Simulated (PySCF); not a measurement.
[PySCF: GFN2-xTB geometry; PBE0/pcSseg-1 with gauge-including orbitals; non-relativistic; fast rotation and ring inversion assumed for equivalent nuclei; no solvent; one computed conformer]

References, each an isolated molecule treated in the same way: ¹H (31.72 ppm) and ¹³C (186.93 ppm) vs TMS. Shifts are as computed. Against solution values, carbons near 30 ppm lie about +3 ppm off and those near 130 ppm about +5 ppm. Of 1211 compounds with measured shifts, 218 miss one by over three times the rms of a fit or turn the order of signals round; such compounds aren't used in these exercises.

(1) Order these molecules by the shift of their most shielded carbon, lowest δ first.
A. C=C(C)[C@@H]1CCO1
B. C#C[C@@H](C)[SiH]([SiH3])[SiH3]
C. COCc1ccccn1
D. [SiH3]C([SiH3])([SiH3])C1=CC1
E. C=C(OC(F)(F)F)C(F)F
F. CC1=CCCCO1

(2) Order these molecules by the shift of their most deshielded carbon-bound hydrogen, lowest δ first.
A. COCc1ccccn1
B. C=C(C)[C@@H]1CCO1
C. C#C[C@@H](C)[SiH]([SiH3])[SiH3]
D. C=C(OC(F)(F)F)C(F)F
E. CC1=CCCCO1

(3) How many ¹³C and ¹H signals does each give (equivalence by symmetry and fast rotation, but not about amide C–N or C=N bonds)? `C#C[C@@H](C)[SiH]([SiH3])[SiH3]`, `[SiH3]C([SiH3])([SiH3])C1=CC1`, `COCc1ccccn1`, `CC1=CCCCO1`, `C=C(C)[C@@H]1CCO1`, `C=C(OC(F)(F)F)C(F)F`

## Answers

(1) D (-1.7 ppm, allylic fully substituted sp3 carbon bonded to 3 Si), B (11.7 ppm, propargylic sp3 CH bonded to Si), A (19.5 ppm, allylic methyl carbon), F (23.6 ppm, allylic methyl carbon), C (58.7 ppm, methyl carbon bonded to O), E (105.8 ppm, β carbon of an enol-ether or enamine type C=C).

(2) C (2.19 ppm, hydrogen on a propargylic sp3 CH bonded to Si), E (4.69 ppm, hydrogen on a β carbon of an enol-ether or enamine type C=C), B (5.73 ppm, hydrogen on a terminal =CH2 carbon), D (6.34 ppm, hydrogen on an allylic sp3 CH bonded to 2 F), A (8.87 ppm, hydrogen on an aromatic CH next to a ring nitrogen).

(3) C#C[C@@H](C)[SiH]([SiH3])[SiH3]: 4 C, 6 H; [SiH3]C([SiH3])([SiH3])C1=CC1: 4 C, 3 H; COCc1ccccn1: 7 C, 6 H; CC1=CCCCO1: 6 C, 5 H; C=C(C)[C@@H]1CCO1: 6 C, 8 H; C=C(OC(F)(F)F)C(F)F: 4 C, 3 H.

Cost: 6 timed runs behind this (PBE0/pcSseg-1 NMR shielding; inputs of 13 to 19 atoms) needed 16 to 83 s of wall time each (median 27 s), on one thread of various Arm Neoverse and Intel Xeon processors (where recorded). Some hosts were shared with other jobs.
